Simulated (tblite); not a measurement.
Q: Write a Z-matrix for `F[C@@H]1C[CH][C@@H]1C(F)(F)F` [radical] as optimised with GFN2-xTB. (Doublet state.)

A: 
Z-matrix in Å and degrees, rows numbered from 1:
```
F 
C   1  1.3621
C   2  1.5397  1  115.59
C   3  1.4820  2   87.83  1  -126.75
C   4  1.4872  3   94.18  2     8.51
C   5  1.5319  2  114.78  1    11.34
F   6  1.3445  5  110.27  2   170.23
F   6  1.3340  5  113.27  2    50.99
F   6  1.3376  5  112.55  2   -71.09
H   2  1.0929  1  107.00  3   129.64
H   3  1.0958  2  111.89  1   -11.36
H   3  1.0921  2  116.58  1   113.50
H   4  1.0684  3  133.79  2  -178.25
H   5  1.0962  2  116.54  1  -113.16
```

C4 (carbon bonded to 2 C and H) is planar (angles 133.8°, 131.7° and 94.2°, sum 359.6°, 0.04 Å off the plane of its three neighbours). The 4 C–F bonds span 1.334 Å (C6–F8, drawn single) to 1.362 Å (F1–C2, drawn single), a spread of 0.028 Å. The C–C distances run from 1.482 Å (C3–C4, drawn single) to 1.549 Å (C2–C5, drawn single), a spread of 0.067 Å. Of the pairs four or more bonds apart, F1···F8 is among the closest relative to their van der Waals radii: 2.78 Å, 95 % of the sum of Bondi's values.

Computed geometry: GFN2-xTB, gas phase. This method treats the open shell by occupation alone, without spin polarisation.

Point group: C1 (no symmetry element, even within 0.4 Å). Its GFN2-xTB frequencies are all real (lowest 60 cm⁻¹). Torsions: F1–C2–C3–C4 -127°, C2–C3–C4–C5 9°, C3–C4–C5–C6 108°, F1–C2–C5–C4 127°.

Time: 0.27 s. Hardware: Arm Neoverse V2, one thread, no GPU (shared host). These figures are those of the optimisation.

One conformer stands for the species.
